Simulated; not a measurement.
Lr XXVI, 78 electrons, occupied as [Xe] 4f14 5d10 (the NIST ground configuration). Method: scalar-relativistic Kohn-Sham, PBE, spin-polarised, spherical densities, point nucleus; computed with a radial shooting solver on a logarithmic mesh with Libxc functionals.

X-ray form factor f0, the Fourier transform of the density (f0(0) = 78):

sin(theta)/lambda (1/angstrom),f0 (electrons)
0.05,77.799
0.1,77.203
0.15,76.228
0.2,74.903
0.25,73.265
0.3,71.358
0.4,66.935
0.5,62.041
0.6,57.055
0.8,47.898
1,40.627
1.25,33.966
1.5,28.937
2,21.299

Timing: the run behind this took 0.42 s on one thread (processor not recorded).
